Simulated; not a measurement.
Dispersion coefficients C6 (hartree bohr^6) between ground-configuration atoms and ions, from the Casimir-Polder integral (3/pi) of alpha_A(iw) alpha_B(iw). All-electron calculation, scalar-relativistic Kohn-Sham, LDA (Slater exchange, Perdew-Wang correlation), spin-polarised, spherical densities, finite nucleus; open shells are filled with parallel spins first (spin-orbit coupling, left out, can overturn this in heavy ions); Fermi nuclear charge, rms radius of each element as measured or else 0.836 A^(1/3) + 0.57 fm. Program: a radial shooting solver on a logarithmic mesh with Libxc functionals. Response by self-consistent Sternheimer equations with the Hartree and adiabatic LDA kernel, the relativistic mass of each level held fixed and spin-orbit coupling left out. For heavy and open-shell atoms this level of theory can miss by tens of per cent.

C6     Bk2+     Pt   Sr3+     Gd   Tm3+     F+   Br3+
Bk2+  86.45
Pt    165.2  363.8
Sr3+  39.98  73.96  18.72
Gd    322.3  809.9  136.8   2109
Tm3+  45.57  81.78  21.31  148.8  24.63
F+    17.35  31.58  8.118  57.86  9.310  3.536
Br3+  43.45  85.09  20.15  165.4  22.65  8.675  22.21

Static polarisabilities (bohr^3): Bk2+ ([Rn] 5f9) 12.25, Pt ([Xe] 4f14 5d9 6s1) 37.72, Sr3+ ([Ar] 3d10 4s2 4p5) 4.503, Gd ([Xe] 4f7 5d1 6s2) 140.0, Tm3+ ([Xe] 4f12) 4.842, F+ ([He] 2s2 2p4) 1.889, Br3+ ([Ar] 3d10 4s2 4p2) 5.875. The combination rule 2 Ca Cb / ((alpha_b/alpha_a) Ca + (alpha_a/alpha_b) Cb) gives 22.70 for Tm3+-Br3+, against 22.65 from the integral.

Time and hardware: 7 timed runs behind this took 0.35 to 2.5 s of wall time each (median 1.8 s), on one thread (processor not recorded).
